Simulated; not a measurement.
Mulliken charges of CH$_{4}$BNO$_{2}$ (`NB1OCO1`) from ωB97M-V/def2-TZVPP (PBE0-D4/def2-TZVP geometry).

```tsv
atom	x (Å)	y (Å)	z (Å)	charge (e)
N1	-0.035	1.185	-1.316	-0.268
B2	0.000	0.252	-0.286	0.400
O3	0.437	-1.072	-0.262	-0.383
C4	0.048	-1.009	1.106	0.135
O5	-0.391	0.345	1.050	-0.383
H6	-0.383	2.118	-1.186	0.138
H7	0.285	0.976	-2.244	0.138
H8	-0.769	-1.699	1.336	0.111
H9	0.896	-1.141	1.784	0.111
```

Question: By hand: the dipole of these point charges (1 e Å = 4.8032 D).

Answer: Σ q r = (-0.001, 0.037, -0.041) e Å, of length 0.055 e Å = 0.26 D.

Question: How does the dipole of the full density compare? (Best estimate.)

Answer: Computed: (-0.005, 0.142, -0.157) e Å, 1.02 D; the point charges give 0.25 times that, at 0° from its direction.

Point charges leave out the atoms' own dipoles, such as those of lone pairs, and Mulliken's split depends on the basis, so the two needn't agree.

Wall-clock times of runs on this molecule (9 atoms): PBE0-D4/def2-TZVPP single point, 2.6 s; PBE0-D4/def2-TZVP vibrational analysis, 1.8 min. They ran on 2 threads of Arm Neoverse V2. The hosts were shared, so the times are rough. The program was a development build.
